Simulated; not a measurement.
Born–Oppenheimer molecular dynamics of C2H11AlN2 (16 atoms, charge 0, multiplicity 1). It starts from a rough guess of a transition structure, not a stationary point.

All numbers below come from an electronic-structure code, UKS PBE-D4/STO-3G.

```json
{"ensemble": "NVE (velocity Verlet)", "time step": "0.5 fs", "steps asked": "150", "starting velocities drawn for": "100 K", "seed": "670145"}
```

Frames 5 fs apart, positions in Å, forces in eV/Å.

Velocities at 10.0 fs (Å/ps):

```
Al 4.56 3.81 3.70
H -23.18 -71.78 -43.22
C -0.49 7.74 0.78
N -2.78 -1.22 6.72
H 15.40 45.92 32.49
N -2.77 -8.22 -12.82
C -1.23 -4.58 1.03
H -15.08 12.39 -9.85
H -15.83 13.72 -5.15
H 12.21 -1.70 -2.08
H -25.38 -12.29 0.73
H 21.64 15.60 -13.08
H 3.11 -2.46 -11.84
H 4.64 -1.53 13.23
H 2.60 -10.39 13.62
H -4.70 4.05 -10.77
```

```xyz
16
Properties=species:S:1:pos:R:3:forces:R:3 time_fs=10.0 energy_less_start_eV=-0.915 T=605
Al 0.052 -0.350 -0.902 -0.25 -1.62 0.87
H 1.348 0.223 -0.816 3.07 0.76 -0.13
C 0.174 -2.202 -0.238 -0.78 0.90 -0.27
N -0.705 0.193 -2.356 -0.73 -0.15 0.71
H 0.841 1.313 0.272 2.27 0.57 -0.72
N -0.138 1.182 0.513 -1.82 -2.18 2.82
C -0.108 1.100 2.082 0.24 -0.35 -1.55
H 1.213 -2.430 0.006 0.45 0.01 0.12
H -0.403 -2.362 0.680 -0.19 -0.13 0.32
H -0.146 -2.978 -0.943 -0.19 -0.10 -0.27
H -0.880 -0.360 -3.186 -0.52 -0.63 -1.03
H -0.864 1.181 -2.543 -0.09 0.99 -0.52
H -0.605 2.065 0.317 -1.19 1.98 -0.75
H 0.321 0.132 2.331 0.30 -0.78 0.23
H 0.544 1.872 2.491 0.41 0.66 0.19
H -1.083 1.181 2.550 -0.99 0.07 -0.02
16
Properties=species:S:1:pos:R:3:forces:R:3 time_fs=15.0 energy_less_start_eV=-0.963 T=631
Al 0.073 -0.339 -0.881 3.36 -0.67 -0.63
H 1.623 -0.008 -1.030 -0.95 0.37 0.43
C 0.157 -2.159 -0.238 -0.40 -0.40 0.29
N -0.730 0.191 -2.329 -1.53 0.86 -1.41
H 0.923 1.538 0.378 -2.19 -1.20 -0.56
N -0.148 1.140 0.469 2.59 3.61 1.63
C -0.113 1.073 2.077 -0.55 -0.29 0.06
H 1.230 -2.372 0.004 -0.72 0.19 0.26
H -0.471 -2.318 0.668 0.41 -0.29 -0.11
H -0.111 -2.962 -0.959 -0.23 0.42 0.08
H -1.032 -0.399 -3.160 0.12 0.51 0.88
H -0.746 1.213 -2.635 0.12 -1.03 0.11
H -0.666 2.117 0.219 0.38 -2.03 0.48
H 0.337 0.084 2.392 -0.61 0.51 -0.49
H 0.559 1.863 2.537 -0.64 -0.27 -0.70
H -1.163 1.196 2.483 0.84 -0.28 -0.32
16
Properties=species:S:1:pos:R:3:forces:R:3 time_fs=20.0 energy_less_start_eV=-1.001 T=653
Al 0.117 -0.335 -0.866 3.96 0.21 -2.23
H 1.823 -0.110 -1.145 -2.78 0.37 0.77
C 0.128 -2.119 -0.232 -0.86 -0.23 0.75
N -0.777 0.200 -2.314 -0.46 0.29 1.04
H 0.762 1.600 0.345 2.69 1.00 -0.82
N -0.128 1.135 0.458 -0.08 -1.94 2.62
C -0.127 1.042 2.062 -0.59 0.13 -2.30
H 1.162 -2.292 0.065 0.45 -0.35 0.10
H -0.476 -2.338 0.657 -0.27 -0.13 0.21
H -0.129 -2.878 -0.980 -0.04 -0.09 -0.24
H -1.207 -0.402 -3.036 -0.18 -0.28 -0.12
H -0.591 1.126 -2.747 0.15 0.11 -0.24
H -0.754 1.900 0.179 -1.77 1.12 -0.30
H 0.259 0.073 2.372 0.32 -0.74 0.03
H 0.486 1.848 2.467 0.40 0.52 0.24
H -1.156 1.160 2.377 -0.94 0.00 0.48
16
Properties=species:S:1:pos:R:3:forces:R:3 time_fs=25.0 energy_less_start_eV=-1.265 T=798
Al 0.192 -0.331 -0.869 -3.67 -0.31 -1.27
H 1.520 -0.109 -1.107 4.06 1.32 -0.53
C 0.085 -2.087 -0.211 0.17 -1.05 1.22
N -0.833 0.216 -2.287 0.20 0.64 0.97
H 0.827 1.713 0.185 -2.31 -0.75 0.86
N -0.099 1.128 0.477 -0.24 1.63 -1.57
C -0.154 1.012 2.015 -0.47 0.21 0.08
H 1.134 -2.280 0.138 -0.54 -0.34 -0.47
H -0.525 -2.383 0.666 -0.27 0.23 -0.32
H -0.153 -2.794 -1.032 0.22 -0.03 0.28
H -1.386 -0.429 -2.911 0.34 0.31 0.18
H -0.432 1.007 -2.883 -0.38 -0.94 0.16
H -1.011 1.718 0.148 2.24 -0.88 0.54
H 0.215 -0.009 2.331 0.07 0.89 -0.16
H 0.445 1.878 2.421 -0.32 -0.85 0.28
H -1.237 1.109 2.338 0.92 -0.07 -0.23
16
Properties=species:S:1:pos:R:3:forces:R:3 time_fs=30.0 energy_less_start_eV=-1.749 T=1065
Al 0.249 -0.327 -0.885 1.27 0.96 -1.34
H 1.775 0.137 -1.125 -1.52 -0.46 0.15
C 0.042 -2.072 -0.171 0.29 -0.43 -0.28
N -0.886 0.243 -2.240 0.68 0.55 0.75
H 0.605 1.793 0.138 1.59 1.80 -0.05
N -0.075 1.130 0.483 -0.36 -2.95 -0.25
C -0.187 0.987 1.962 0.98 0.21 0.39
H 1.053 -2.352 0.141 0.28 -0.31 0.42
H -0.643 -2.382 0.628 -0.23 0.26 0.08
H -0.142 -2.727 -1.038 -0.27 -0.22 0.04
H -1.524 -0.425 -2.755 0.33 -0.12 0.27
H -0.323 0.709 -3.018 -0.36 -0.32 0.25
H -0.975 1.445 0.170 -2.41 1.30 -1.25
H 0.210 0.022 2.274 0.37 -0.72 0.26
H 0.373 1.784 2.455 0.36 0.43 0.45
H -1.221 1.050 2.277 -1.00 0.03 0.12
16
Properties=species:S:1:pos:R:3:forces:R:3 time_fs=35.0 energy_less_start_eV=-1.514 T=936
Al 0.310 -0.316 -0.911 2.39 1.15 -0.23
H 1.883 0.320 -1.143 -2.49 -1.38 0.10
C 0.006 -2.068 -0.134 0.97 -0.55 -0.73
N -0.926 0.278 -2.180 1.03 0.11 -0.66
H 0.503 2.037 0.183 -1.03 -1.93 0.82
N -0.067 1.110 0.466 -1.73 2.46 -3.76
C -0.207 0.964 1.927 -0.08 -0.66 3.02
H 0.984 -2.489 0.222 -0.71 0.29 0.36
H -0.799 -2.313 0.589 0.31 0.37 -0.03
H -0.186 -2.704 -1.024 -0.29 -0.07 0.15
H -1.602 -0.462 -2.556 0.13 -0.19 0.58
H -0.309 0.364 -3.079 -0.60 0.33 0.77
H -1.097 1.345 0.047 2.08 -0.13 0.73
H 0.251 -0.020 2.245 -0.55 0.41 -0.28
H 0.337 1.728 2.550 -0.35 -0.04 -0.72
H -1.302 0.987 2.217 0.92 -0.16 -0.11
16
Properties=species:S:1:pos:R:3:forces:R:3 time_fs=40.0 energy_less_start_eV=-1.433 T=892
Al 0.385 -0.298 -0.940 -4.81 -2.09 1.63
H 1.582 0.252 -1.167 4.98 1.43 -1.28
C -0.016 -2.072 -0.111 -0.06 0.70 -0.91
N -0.951 0.315 -2.128 0.27 -1.40 0.13
H 0.303 2.067 0.356 1.23 1.14 -0.86
N -0.080 1.112 0.403 1.12 -0.83 2.16
C -0.226 0.929 1.935 -0.17 -0.72 -1.10
H 0.821 -2.584 0.389 0.10 0.06 0.07
H -0.899 -2.158 0.552 0.18 0.39 0.08
H -0.290 -2.705 -0.979 0.16 -0.21 0.11
H -1.643 -0.530 -2.211 0.27 0.63 0.33
H -0.404 0.068 -3.024 -0.18 0.57 -0.32
H -0.995 1.261 -0.003 -2.81 0.43 -0.82
H 0.211 -0.038 2.183 0.32 -0.69 0.32
H 0.262 1.706 2.529 0.32 0.58 -0.03
H -1.286 0.896 2.159 -0.93 0.00 0.47
16
Properties=species:S:1:pos:R:3:forces:R:3 time_fs=45.0 energy_less_start_eV=-1.569 T=966
Al 0.437 -0.291 -0.958 2.02 0.57 -0.10
H 1.930 0.302 -1.385 -1.97 -1.20 0.60
C -0.037 -2.063 -0.104 -0.08 0.91 0.21
N -0.969 0.330 -2.073 0.76 -1.52 0.38
H 0.281 2.149 0.351 -0.21 -1.42 -0.72
N -0.095 1.116 0.359 -2.25 1.32 1.07
C -0.251 0.879 1.934 -0.80 -0.42 -1.05
H 0.648 -2.646 0.568 0.02 0.58 -0.66
H -0.950 -1.915 0.522 0.18 0.03 -0.25
H -0.366 -2.751 -0.907 0.15 -0.09 0.07
H -1.649 -0.493 -1.825 0.03 0.47 -0.65
H -0.558 -0.079 -3.005 -0.79 0.47 0.29
H -1.143 1.239 -0.093 2.21 0.02 0.91
H 0.204 -0.126 2.170 0.03 0.86 0.04
H 0.221 1.752 2.466 -0.17 -0.81 -0.09
H -1.356 0.807 2.179 0.88 0.23 -0.07
16
Properties=species:S:1:pos:R:3:forces:R:3 time_fs=50.0 energy_less_start_eV=-1.573 T=968
Al 0.499 -0.281 -0.975 1.46 -0.19 -0.68
H 2.019 0.159 -1.510 -2.19 -0.70 0.99
C -0.061 -2.035 -0.099 -0.22 1.56 -0.52
N -0.973 0.323 -2.010 0.77 -0.48 0.79
H 0.295 2.075 0.188 0.41 0.30 0.32
N -0.136 1.128 0.340 2.33 -1.92 2.51
C -0.287 0.825 1.907 0.65 1.19 -2.15
H 0.520 -2.602 0.638 0.58 0.28 0.20
H -0.963 -1.673 0.446 -0.06 -0.60 -0.02
H -0.408 -2.806 -0.819 -0.03 0.41 -0.06
H -1.668 -0.359 -1.550 -0.44 -0.02 -0.57
H -0.873 -0.142 -2.971 -0.18 0.07 0.04
H -1.048 1.239 -0.070 -2.88 0.33 -1.27
H 0.229 -0.101 2.176 0.35 -0.49 -0.10
H 0.172 1.680 2.408 0.31 0.34 0.59
H -1.332 0.761 2.201 -0.87 -0.08 -0.06
16
Properties=species:S:1:pos:R:3:forces:R:3 time_fs=55.0 energy_less_start_eV=-1.131 T=725
Al 0.566 -0.276 -0.994 -6.89 -2.29 2.16
H 1.797 -0.107 -1.484 4.81 1.09 -1.64
C -0.087 -1.977 -0.100 0.72 1.38 0.22
N -0.968 0.305 -1.936 -1.00 -0.82 -0.33
H 0.360 2.030 0.109 -0.46 -0.37 1.06
N -0.164 1.115 0.347 -1.22 -0.51 -1.82
C -0.314 0.791 1.848 0.79 1.14 0.99
H 0.496 -2.473 0.718 -0.15 0.41 -0.44
H -0.994 -1.556 0.369 -0.27 -0.49 0.38
H -0.451 -2.787 -0.751 0.17 0.08 -0.33
H -1.759 -0.226 -1.410 0.52 0.21 -0.03
H -1.200 -0.157 -2.901 0.90 0.73 0.61
H -1.184 1.274 -0.168 2.39 -0.39 0.66
H 0.290 -0.117 2.141 -0.70 0.22 -0.58
H 0.154 1.624 2.444 -0.42 -0.24 -0.29
H -1.391 0.703 2.186 0.79 -0.15 -0.60
16
Properties=species:S:1:pos:R:3:forces:R:3 time_fs=60.0 energy_less_start_eV=-1.176 T=748
Al 0.593 -0.286 -1.003 -0.13 -0.87 -0.89
H 2.169 -0.196 -1.634 -2.67 0.28 1.19
C -0.105 -1.891 -0.100 -0.45 0.60 0.24
N -0.973 0.278 -1.863 -0.30 0.74 0.24
H 0.385 1.971 0.234 -0.26 0.01 0.09
N -0.198 1.088 0.336 4.84 -0.12 0.67
C -0.327 0.777 1.798 0.02 -0.14 0.26
H 0.479 -2.287 0.741 0.23 -0.43 0.05
H -1.065 -1.553 0.361 0.30 -0.10 0.00
H -0.443 -2.731 -0.745 0.65 0.16 0.02
H -1.778 -0.062 -1.258 0.22 -0.43 0.20
H -1.365 -0.048 -2.779 0.69 -0.01 -0.77
H -1.026 1.257 -0.216 -2.67 0.46 -1.73
H 0.241 -0.136 2.002 0.19 -0.57 0.20
H 0.077 1.562 2.448 0.14 0.59 0.09
H -1.367 0.608 2.066 -0.80 -0.16 0.14
16
Properties=species:S:1:pos:R:3:forces:R:3 time_fs=65.0 energy_less_start_eV=-1.181 T=750
Al 0.612 -0.305 -1.016 -0.95 0.73 0.33
H 2.097 -0.204 -1.578 -1.49 0.22 0.50
C -0.126 -1.795 -0.093 1.01 -1.31 1.06
N -0.986 0.264 -1.787 -0.35 1.34 -0.30
H 0.375 1.961 0.363 0.05 0.35 -0.72
N -0.181 1.060 0.319 1.06 1.56 -2.40
C -0.341 0.759 1.761 -1.53 -1.94 1.19
H 0.498 -2.172 0.752 -0.17 -0.14 -0.32
H -1.098 -1.573 0.365 -0.24 0.21 -0.05
H -0.308 -2.656 -0.752 0.09 -0.22 -0.08
H -1.745 -0.018 -1.101 -0.10 -1.28 -1.08
H -1.363 0.079 -2.767 0.02 0.19 0.50
H -1.085 1.272 -0.450 2.06 -0.45 0.68
H 0.198 -0.218 1.899 0.06 0.74 0.74
H 0.003 1.578 2.446 -0.12 -0.50 -0.28
H -1.423 0.496 1.952 0.61 0.49 0.23
```

Of the whole run (75 fs, mean temperature of the second half 877 K): The conserved energy stayed within 0.51 meV per atom of its start (net change -0.15 meV per atom), so the integration is sound. The system heated up, since it started high on the potential surface and ran downhill. A run of 0.075 ps of so small a system gives no equilibrium averages. The orbitals stay closed-shell, which can raise the energy where a bond breaks towards radicals; this wasn't checked here. Limits of this set-up: minimal basis.

Time of the run: 12 min on 1 thread of Arm Neoverse V1 (shared host), peak memory 0.12 GiB.
